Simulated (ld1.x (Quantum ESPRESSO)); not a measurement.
Building the RRKJ potential for Bi (BLYP, scalar-relativistic).

* Element: Bi (Z = 83)
* Generator: ld1.x (Quantum ESPRESSO) 7.5
* Type: norm-conserving RRKJ (Kleinman–Bylander form)
* Functional: BLYP
* Relativity: scalar-relativistic
* Frozen core: [Xe] 4f14
* Valence charge: 15
* Reference configuration: 5d10 6s1.5 6p3.5
* Partial waves: 6s (bound): rc 1.40 bohr; 5d (bound): rc 1.10 bohr; 6p (bound): rc 1.80 bohr
* Local potential: the p channel
* Core correction: a·sin(br)/r model core inside 0.85 bohr
* rho0: 0.01

All-electron outer shells of the reference configuration (BLYP, scalar-relativistic, ld1.x):

```
shell  level (eV)  outermost node (bohr)  outermost maximum (bohr)
   4f     -153.24                      –                      0.34
   5p      -96.50                   0.48                      0.86
   5d      -27.66                   0.51                      1.03
   6s      -14.90                   0.98                      1.86
   6p       -4.79                   1.14                      2.44
```

Question: Is a potential produced?

Answer: No. ld1.x (Quantum ESPRESSO) 7.5 stopped with "compute_chi: n is too large": the Bessel-function wave could not be built (negative determinant in compute_phi), and the routine for χ then failed on it.

Cost: the calculation behind this lasted 0.11 s of wall time on one thread (processor not recorded).
